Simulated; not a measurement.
Task: Ra XXVI, 63 electrons, occupied as [Kr] 4d10 4f14 5s2 5p1 (the NIST ground configuration). Calculated with a radial shooting solver on a logarithmic mesh with Libxc functionals: Dirac Kohn-Sham, PBE, spin-unpolarised, spherical densities, point nucleus; open shells are shared between the two j in proportion to 2j + 1. Some entries of the table are withheld. Estimate them.

orbital      occ.  eigenvalue (hartree)  <r> (bohr)  <r^2> (bohr^2)
1s1/2           2             -3847.035     0.01455       0.0002958
2s1/2           2             -725.6451     0.06040        0.004389
2p1/2           2             -699.5113     0.04919        0.003053
2p3/2           4             -586.3629     0.05887        0.004223
3s1/2           2                   (1)         (2)         0.02834
3p1/2           2                   (3)      0.1478         0.02558
3p3/2           4                   (4)      0.1653         0.03175
3d3/2           4                   (5)      0.1429         0.02394
3d5/2           6                   (6)      0.1481         0.02560
4s1/2           2                   (7)      0.3415          0.1317
4p1/2           2             -59.98563      0.3404          0.1319
4p3/2           4             -53.30713      0.3746          0.1592
4d3/2           4             -44.85067      0.3719          0.1591
4d5/2           6             -43.59212      0.3821          0.1677
4f5/2           6             -32.50902      0.3710          0.1603
4f7/2           8             -32.18516      0.3758          0.1644
5s1/2           2             -29.38737      0.6738          0.5056
5p1/2    0.333333             -27.23023      0.6918          0.5346
5p3/2    0.666667             -25.27533      0.7441          0.6179

Result: 
(1) 3s1/2 eigenvalue (hartree): -197.2563
(2) 3s1/2 <r> (bohr): 0.1570
(3) 3p1/2 eigenvalue (hartree): -185.4374
(4) 3p3/2 eigenvalue (hartree): -159.6165
(5) 3d3/2 eigenvalue (hartree): -140.6935
(6) 3d5/2 eigenvalue (hartree): -135.3303
(7) 4s1/2 eigenvalue (hartree): -65.24661

Run time: the calculation behind this took 0.16 s of wall time on one thread (processor not recorded).
